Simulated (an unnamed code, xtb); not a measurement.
One start, two levels: Ga(Et)2, ligands placed rigidly round Ga1: bent 150.

```xyz
15

Ga    -0.1364    -0.2578    -0.2917
C     -0.0723     1.6856    -1.3378
C      1.1299     1.6909    -2.2743
H      0.0073     2.4996    -0.6093
H     -0.9988     1.8360    -1.9033
H      1.0403     0.9013    -3.0216
H      2.0539     1.5225    -1.7168
H      1.2214     2.6440    -2.8006
C      0.1538    -1.4567     1.5491
C     -1.2027    -1.8860     2.0970
H      0.6954    -0.8627     2.2938
H      0.7669    -2.3331     1.3113
H     -1.7297    -2.5099     1.3712
H     -1.8274    -1.0146     2.3100
H     -1.1018    -2.4590     3.0229
```
Charge 0, spin multiplicity 2.

With GFN2-xTB as run in xtb 6.7.1 the first stationary point (minimum) lies 2.79 kcal/mol below the start; the intended bonds are there, in a shape that is bent, 115°; point group C1 (close to C2).

**Question.** What does PBE0/def2-TZVP, unrestricted (unnamed code) give from the same start?

**Answer.** The same connectivity: the first stationary point (minimum) lies 16.3 kcal/mol below the start; the intended bonds are there, in a shape that is bent, 118°; point group C2v.
Bonds (Å): Ga1–C2 2.012, Ga1–C9 2.012, C2–C3 1.520, C2–H4 1.098, C2–H5 1.098, C3–H6 1.093, C3–H7 1.093, C3–H8 1.095, C9–C10 1.520, C9–H11 1.098, C9–H12 1.098, C10–H13 1.093, C10–H14 1.093, C10–H15 1.095; angles (°): C2–Ga1–C9 118.3, Ga1–C2–C3 117.4, Ga1–C2–H4 105.3, Ga1–C2–H5 105.3, C3–C2–H4 111.2, C3–C2–H5 111.1, H4–C2–H5 105.8, C2–C3–H6 111.6, C2–C3–H7 111.6, C2–C3–H8 112.0, H6–C3–H7 106.8, H6–C3–H8 107.3, H7–C3–H8 107.3, Ga1–C9–C10 117.4 (the first ones only). GFN2-xTB: This xTB method has no spin polarisation; the multiplicity only sets the occupations.
PBE0: <S²> = 0.75. Bonds are judged by distance (1.2 times the sum of covalent radii, 1.32 for bridging hydrogen, 1.5 where pieces are held stiffly; atoms across a flat four-ring of two O, N, S or halogen bridges, and doubly bridged s-block atoms, are not joined).
